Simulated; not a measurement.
`N=CB[SiH3]` + `NC[SiH2]F` → `N=CBN` + `F[SiH2]C[SiH3]`  (redistribution)

Calculated with an electronic-structure code (gas phase, PBE0-D4/def2-TZVP geometries, no zero-point term in ΔE). CBS: MP2 limit from def2 TZ/QZ plus the TZ coupled-cluster correction, frozen cores. Functionals use def2-TZVPP. B3LYP here is the variant with VWN-RPA as its local correlation; programs differ in this. One conformer a species, not always the lowest.

```csv
level,ΔE (kJ/mol),difference from CCSD(T)/CBS
PBE-D4,-259.2,10.5
r2SCAN-D4,-270.3,-0.6
PBE0-D4,-263.3,6.4
B3LYP-D4,-266.8,2.9
ωB97X-V,-262.5,7.2
ωB97M-V,-273.2,-3.5
B2PLYP,-270.7,-1.0
PBE,-257.8,11.9
r2SCAN,-270.0,-0.3
PBE0,-262.1,7.6
B3LYP,-264.5,5.2
HF/def2-TZVPP,-263.6,6.1
MP2/def2-TZVPP,-280.0,-10.3
SCS-MP2/def2-TZVPP,-273.3,-3.6
CCSD/def2-TZVPP,-267.5,2.2
CCSD(T)/def2-TZVPP,-269.1,0.6
HF/def2-QZVPP,-264.1,5.6
MP2/def2-QZVPP,-280.5,-10.8
SCS-MP2/def2-QZVPP,-273.8,-4.1
HF/CBS(def2),-264.2,5.5
MP2/CBS(def2),-280.6,-10.9
CCSD/CBS(def2),-268.1,1.6
CCSD(T)/CBS,-269.7,0
```

Largest T1 diagnostic among the species: 0.013.

From PBE to PBE0 (25 % exact exchange), in def2-TZVPP and without D4, ΔE moves by −4.3 kJ/mol. In def2-TZVPP, CCSD(T) changes the Hartree–Fock value by −5.4 kJ/mol (the triples alone add −1.6 kJ/mol) and MP2 changes it by −16.4 kJ/mol.

CCSD(T)/CBS has its own doubt, a few kJ/mol and more with outer-core shells, so smaller differences from it don't rank the levels.

Wall-clock times of runs on species here (9 to 11 atoms): PBE-D4/def2-TZVPP single point (4 runs), 2 to 6 s each on 2 to 4 threads; PBE0-D4/def2-TZVP vibrational analysis (3 runs), 1.7 to 4 min each on 2 threads. They ran on various Arm Neoverse processors. The hosts were shared, so the times are rough. The program was a development build.
